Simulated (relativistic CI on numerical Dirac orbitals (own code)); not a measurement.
Line list: Electric-dipole lines, Ds42+

Computed by Dirac-Coulomb-Breit CI, KLI orbitals optimised for each configuration, model QED (radiative potential, 1s self-energy scaled to tabulated hydrogen-like ionisation energies), unscaled Slater integrals (own radial code, finite nucleus).

Configurations in the expansion (outside the closed core [Kr] 4d10 4f14): 5s²5p⁶, 5s²5p⁵5d, 5s²5p⁵5f, 5s5p⁶5d, 5s²5p⁵5g, 5s5p⁶5f, 5s²5p⁵6s, 5s5p⁶5g, 5p⁶5d², 5p⁵5d³, 5p⁵5d²5f, 5p⁵5d²5g, 5p⁵5d²6s. Double excitations out of closed p, d and f shells are left out; levels of such configurations are missing from the list, as are those of other unlisted configurations, and high levels can miss mixing partners.

```
λ vac (nm)               Lower               Upper   A (s⁻¹)        gf  Branching (%)
    2.5122      5s²5p⁶ ¹S0 [1]  5s²5p⁵6s ¹P°1 [23]  5.01e+12  1.42e+00          100.0
    3.0725      5s²5p⁶ ¹S0 [1]  5s²5p⁵5d ³D°1 [12]  8.01e+12  3.40e+00          100.0
    3.5056   5s²5p⁵5d ¹D°2 [7]    5s5p⁶5d ¹D2 [27]  2.50e+12  2.30e+00           40.2
    3.5381  5s²5p⁵5g ³H°6 [31]    5s5p⁶5g ³G5 [52]  3.73e+12  7.71e+00           53.6
    3.5398   5s²5p⁵5d ³F°3 [4]    5s5p⁶5d ³D2 [25]  4.10e+12  3.85e+00           63.6
    3.5416   5s²5p⁵5f ³G5 [16]   5s5p⁶5f ³F°4 [44]  3.68e+12  6.23e+00           50.5
    3.5433   5s²5p⁵5f ³G4 [14]   5s5p⁶5f ³F°3 [43]  3.77e+12  4.97e+00           48.3
    3.5447   5s²5p⁵5d ³P°1 [3]    5s5p⁶5d ³D1 [24]  3.00e+12  1.69e+00           41.7
    3.5463   5s²5p⁵5d ³F°4 [6]    5s5p⁶5d ³D3 [26]  3.67e+12  4.84e+00           59.3
    3.5484  5s²5p⁵5g ³H°5 [30]    5s5p⁶5g ³G4 [51]  3.07e+12  5.21e+00           44.1
    3.6166   5s²5p⁵5d ³D°3 [8]    5s5p⁶5d ³D3 [26]  1.73e+12  2.38e+00           28.1
    5.0323  5s²5p⁵5d ³F°2 [10]   5s²5p⁵5f ³G3 [36]  1.66e+12  4.41e+00           95.6
    5.0414   5s²5p⁵5d ³D°2 [5]   5s²5p⁵5f ³F3 [15]  1.34e+12  3.56e+00           75.6
    5.0521   5s²5p⁵5d ³P°1 [3]   5s²5p⁵5f ³D2 [13]  9.41e+11  1.80e+00           62.5
    5.0664   5s²5p⁵5d ³F°3 [4]   5s²5p⁵5f ³G4 [14]  1.64e+12  5.68e+00           95.2
    5.0735    5s5p⁶5d ³D2 [25]   5s5p⁶5f ³F°3 [43]  1.69e+12  4.55e+00           21.6
    5.2285  5s²5p⁵5d ³D°1 [12]   5s²5p⁵5f ³F2 [37]  1.43e+12  2.94e+00           78.9
    5.6579  5s²5p⁵5d ³P°2 [20]   5s²5p⁵5f ³D3 [38]  1.41e+12  4.75e+00           87.0
    5.6636      5s²5p⁶ ¹S0 [1]   5s²5p⁵5d ¹P°1 [9]  2.26e+12  3.26e+00          100.0
    5.6766    5s5p⁶5d ³D3 [26]   5s5p⁶5f ³F°4 [44]  1.28e+12  5.55e+00           17.5
    5.6842   5s²5p⁵5d ¹D°2 [7]   5s²5p⁵5f ¹F3 [17]  1.05e+12  3.57e+00           85.6
    5.6887   5s²5p⁵5d ³F°4 [6]   5s²5p⁵5f ³G5 [16]  1.29e+12  6.87e+00          100.0
    5.7008  5s²5p⁵5d ³F°3 [21]   5s²5p⁵5f ³G4 [39]  1.28e+12  5.62e+00           99.8
    5.7129   5s²5p⁵5d ³D°3 [8]   5s²5p⁵5f ³F4 [18]  1.17e+12  5.15e+00           88.5
    5.7149     5p⁶5d² ¹G4 [59]   5p⁵5d³ ¹G°4 [118]  2.13e+12  9.36e+00            n/a
    5.7301    5s5p⁶5d ¹D2 [27]   5s5p⁶5f ¹F°3 [45]  1.35e+12  4.64e+00           17.9
    5.9743   5s²5p⁵5f ³G4 [14]  5s²5p⁵5g ³H°5 [30]  1.01e+12  5.94e+00           96.3
    6.0838   5s²5p⁵5d ¹P°1 [9]   5s²5p⁵5f ¹D2 [19]  8.55e+11  2.37e+00           74.1
    6.2099   5s²5p⁵5f ³G5 [16]  5s²5p⁵5g ³H°6 [31]  9.39e+11  7.06e+00           99.9
    6.2200   5s²5p⁵5f ³F4 [18]  5s²5p⁵5g ³G°5 [34]  8.94e+11  5.70e+00           92.4
```

Terms are leading LS components. Brackets give the number of a level in order of energy, since labels repeat. The list gives strong lines, with weight on those to low levels, without lines whose two gauges differ by over a factor of 2.5, among the lowest 200 of 1252 levels, so that lines to higher ones, which can be the strongest, are missing. Levels whose partners in the same complex of configurations lie outside the list can be far off, and so can their lines. Rates are taken at the computed energies, electric ones in the length gauge.

At this charge energies of transitions that change n are usually good to better than 1 %, and those within a shell (Δn = 0) to a few per cent.

LS names give the leading component of a level, which can be under half, so a name can repeat, a term be missing and a line seem to break the LS rules.

Cost: the calculation behind this took 1.2 s (wall time) on one thread of Arm Neoverse V2. The host was shared with other jobs, which can slow a run.
